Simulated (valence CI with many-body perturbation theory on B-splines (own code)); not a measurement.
# Ds⁶⁹⁺ in brief

Computed by valence CI with perturbative core correlation (CI+MBPT): five valence electrons over a frozen Dirac-Fock core [Kr], a basis of 7 s, 7 p, 8 d, 6 f, 4 g, 1 h functions for each j, with the one-electron correlation potential Σ1, the two-electron term Σ2, the three-electron term Σ3, Breit, model QED; selected CI, second order for the rest (own B-spline code, finite nucleus).

No measured spectrum was set against this ion. As an estimate, large intervals hold to a few tenths of a per cent, small ones and those within an open d or f shell to about a per cent. The list stops below the first excitations out of the core. Only levels of the ground parity were solved; by the run's estimate the other parity begins above the list, which can be wrong where configurations are misplaced.

Levels are named by their leading jj configuration (3d3/2^4 stands for four electrons in 3d with j = 3/2), which in mixed levels can hold well under half, so a name can repeat and another be missing.

Rates and lifetimes use the calculated energies. Strong lines usually hold to 10 to 20 %, long lifetimes can be off by a factor of two.

**Question.** What is the ground level?

**Answer.** (4d3/2^4 4d5/2) J=5/2, composition 29 % 4d⁵ ²D + 21 % 4d⁵ ⁴P + 21 % 4d⁵ ²F, g = 1.212.

**Question.** How well does LS coupling describe the low levels?

**Answer.** Among the lowest 10 levels the leading LS term, summed over configurations, holds 40 % on average. For single configurations the figures are 40 % in LS and 99 % in jj coupling. Terms mix most in the J = 5/2 level at 1080600 cm⁻¹, where the leading one holds 28 %.

**Question.** What is the ionisation energy?

**Answer.** 5058.3 eV; NIST lists 5060 ± 50 eV (theoretical).

Time and hardware: the run behind this took 2.2 min (wall time) on one thread of Arm Neoverse V1. The host was shared with other jobs, which can slow a run.
